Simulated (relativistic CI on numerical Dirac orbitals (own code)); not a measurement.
**Calculated levels, Ac79+**

Method of calculation: Dirac-Coulomb-Breit CI, separate exchange-only KLI orbitals for each configuration, model QED (radiative potential, 1s self-energy scaled to tabulated hydrogen-like ionisation energies), unscaled Slater integrals (own radial code, finite nucleus).

CI space (outside the closed core 1s2): 2s²2p⁶, 2s²2p⁵3s, 2s²2p⁵3p, 2s²2p⁵3d, 2s2p⁶3s, 2s2p⁶3p, 2s2p⁶3d, 2s²2p⁵4s, 2s²2p⁵4p, 2s²2p⁵4d, 2s²2p⁵4f, 2s²2p⁴3s², 2s²2p⁴3s3p, 2s²2p⁵5s, 2s²2p⁴3s3d, 2s²2p⁵5p, 2s²2p⁴3p², 2s²2p⁵5d, 2s²2p⁵5f, 2s²2p⁵5g, 2s2p⁶4s, 2s²2p⁴3p3d, 2s2p⁶4p, 2s2p⁶4d, 2s2p⁵3s², 2s2p⁶4f, 2s²2p⁴3d², 2s2p⁵3s3p, 2s2p⁵3s3d, 2s2p⁵3p², 2s2p⁶5s, 2s2p⁵3p3d, 2s2p⁶5p, 2s2p⁶5d, 2s2p⁶5f, 2s2p⁶5g. Levels of other configurations are missing.

```
No.  Configuration  Term  J   E (Ry)    %  Next component (%)  Landé g  Lifetime (s)
  1         2s²2p⁶    ¹S  0     0.00  100                                           
  2       2s²2p⁵3s   ³P°  2   885.88  100                        1.454      4.11e-11
  3       2s²2p⁵3s   ¹P°  1   886.71   66              34 ³P°    1.110      2.51e-15
  4       2s²2p⁵3p    ³P  1   900.79   50               31 ³S    1.453      3.48e-12
  5       2s²2p⁵3p    ³D  2   900.84   50               33 ¹D    1.120      3.39e-13
  6       2s²2p⁵3p    ³D  3   968.78  100                        1.297      9.77e-14
  7       2s²2p⁵3p    ¹P  1   968.85   56               36 ³S    1.290      1.00e-13
  8       2s²2p⁵3p    ³P  2   970.06   67               33 ¹D    1.297      7.37e-14
  9       2s²2p⁵3p    ¹S  0   975.56   64               36 ³P               7.69e-14
 10       2s²2p⁵3d   ³P°  0   983.62  100                                   1.39e-13
 11       2s²2p⁵3d   ³F°  3   984.36   54              40 ¹F°    1.030      1.36e-13
 12       2s²2p⁵3d   ³P°  1   984.52   61              36 ³D°    1.089      2.96e-15
 13       2s²2p⁵3d   ³D°  2   985.26   54              19 ¹D°    1.036      1.31e-13
 14       2s²2p⁵3d   ³F°  4   998.99  100                        1.218      2.27e-12
 15       2s²2p⁵3d   ¹D°  2   999.73   48              42 ³P°    1.184      9.56e-13
 16       2s²2p⁵3d   ³D°  3  1000.64   71              27 ¹F°    1.209      2.12e-12
 17       2s²2p⁵3d   ¹P°  1  1003.20   62              23 ³P°    1.046      1.64e-16
 18       2s²2p⁵3s   ³P°  0  1130.02  100                                   2.53e-12
 19       2s²2p⁵3s   ³P°  1  1130.26   66              34 ¹P°    1.280      9.74e-15
 20       2s²2p⁵3p    ³D  1  1144.27   74               22 ¹P    0.613      2.36e-12
 21       2s²2p⁵3p    ³P  0  1149.26   64               36 ¹S               7.01e-13
 22        2s2p⁶3s    ³S  1  1178.09  100                        1.946      7.15e-15
 23        2s2p⁶3s    ¹S  0  1181.74  100                                   7.61e-15
 24        2s2p⁶3p   ³P°  1  1193.23   67              33 ¹P°    1.281      8.03e-16
 25        2s2p⁶3p   ³P°  0  1193.35  100                                   7.25e-15
 26       2s²2p⁵3p    ³D  2  1213.30   50               33 ¹D    1.131      6.97e-14
 27       2s²2p⁵3p    ³P  1  1213.40   50               29 ³S    1.492      8.55e-14
 28       2s²2p⁵3d   ³F°  2  1228.59   75              20 ¹D°    0.731      1.26e-13
 29       2s²2p⁵3d   ³D°  1  1230.57   50              34 ¹P°    0.826      2.61e-16
 30       2s²2p⁵3d   ³P°  2  1243.88   47              36 ³D°    1.278      5.95e-13
 31       2s²2p⁵3d   ³F°  3  1244.13   44              33 ¹F°    1.082      1.25e-12
 32        2s2p⁶3p   ³P°  2  1261.54   99      1 2s²2p⁵4s ³P°    1.465      6.29e-15
 33        2s2p⁶3p   ¹P°  1  1262.19   67              33 ³P°    1.156      9.80e-16
 34       2s²2p⁵4s   ³P°  2  1270.56   99       1 2s2p⁶3p ³P°    1.458      6.00e-15
 35       2s²2p⁵4s   ¹P°  1  1270.77   67              33 ³P°    1.106      3.14e-15
 36       2s²2p⁵4p    ³D  2  1276.20   36               24 ¹D    1.109      4.13e-15
 37       2s²2p⁵4p    ³P  1  1276.47   37       26 2s2p⁶3d ³D    1.197      4.90e-15
 38        2s2p⁶3d    ³D  1  1276.93   74      13 2s²2p⁵4p ³P    0.742      7.23e-15
 39        2s2p⁶3d    ³D  2  1277.61   47               25 ¹D    1.088      7.34e-15
 40        2s2p⁶3d    ³D  3  1291.67  100                        1.304      7.64e-15
 41        2s2p⁶3d    ¹D  2  1293.02   65               34 ³D    1.047      6.10e-15
 42       2s²2p⁵4p    ³D  3  1304.53  100                        1.302      1.01e-14
 43       2s²2p⁵4p    ¹P  1  1304.55   56               36 ³S    1.294      9.82e-15
 44       2s²2p⁵4p    ³P  2  1304.99   67               33 ¹D    1.302      9.90e-15
 45       2s²2p⁵4p    ¹S  0  1306.83   66               34 ³P               1.00e-14
```

Energies count from the lowest computed level; ° marks odd parity; lifetimes are radiative, by E1, M1, E2, M2 decay to levels of this space only.

The mean weight of the leading LS term, summed over parents, in these 45 levels is 70 %, and that of the leading jj configuration (from the same eigenvectors) 97 %, so jj coupling describes them better and the LS labels are nominal.

At this charge energies of transitions that change n are usually good to better than 1 %, and those within a shell (Δn = 0) to a few per cent.

LS names give the leading component of a level, which can be under half, so a name can repeat, a term be missing and a line seem to break the LS rules.

The run behind this took 1.8 s (wall time) on one thread (processor not recorded).
